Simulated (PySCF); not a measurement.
F3Ga. Atoms are numbered in the order given.

```xyz
4

Ga     0.0000     0.0000     0.0000
F     -1.7335     0.0000     0.0000
F      0.8667    -1.5012     0.0000
F      0.8667     1.5012     0.0000
```
Charge 0, spin multiplicity 1.

Geometry: B3LYP-D3(BJ)/def2-SVP. The isomer is the one that the SMILES or the coordinates give; other isomers of the formula were not compared.

Level of theory: r2SCAN/def2-TZVPD (PySCF).

Mulliken values depend strongly on the basis, most of all with diffuse functions as here. ESP charges are fitted to the potential on shells at 1.4 to 2.0 van der Waals radii. Atomic charges (e):

| atom | IAO | meta-Löwdin | Mulliken | ESP fit |
|---|---|---|---|---|
| Ga1 | 1.51 | 1.45 | 0.87 | 1.26 |
| F2 | -0.50 | -0.48 | -0.29 | -0.42 |
| F3 | -0.50 | -0.48 | -0.29 | -0.42 |
| F4 | -0.50 | -0.48 | -0.29 | -0.42 |
